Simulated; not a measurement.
Question: Species: Bk4+. Configuration: [Rn] 5f7. Calculated with a radial shooting solver on a logarithmic mesh with Libxc functionals: Dirac Kohn-Sham, PBE, spin-unpolarised, spherical densities, point nucleus; open shells are shared between the two j in proportion to 2j + 1.

Spin-orbit splittings of the eigenvalues, e(l+1/2) - e(l-1/2), with zeta = 2 splitting/(2l+1) and mean radii in bohr:

| shell | occ. | splitting (eV) | zeta (eV) | <r> j=l-1/2 | <r> j=l+1/2 |
|---|---|---|---|---|---|
| 2p | 6 | 5002 | 3335 | 0.04175 | 0.05271 |
| 3p | 6 | 1169 | 779.2 | 0.1270 | 0.1467 |
| 3d | 10 | 229.3 | 91.72 | 0.1261 | 0.1317 |
| 4p | 6 | 312.9 | 208.6 | 0.2909 | 0.3288 |
| 4d | 10 | 56.34 | 22.54 | 0.3234 | 0.3344 |
| 4f | 14 | 15.33 | 4.380 | 0.3189 | 0.3242 |
| 5p | 6 | 78.88 | 52.59 | 0.6213 | 0.7008 |
| 5d | 10 | ? | ? | 0.7706 | 0.7976 |
| 5f | 7 | 1.687 | 0.4820 | 1.102 | 1.128 |
| 6p | 6 | 13.96 | 9.306 | 1.426 | 1.637 |

Estimate the 5d splitting.

Answer: 11.81 eV (zeta = 4.724 eV).

Time and hardware: the calculation behind this took 0.29 s (wall time) on one thread (processor not recorded).
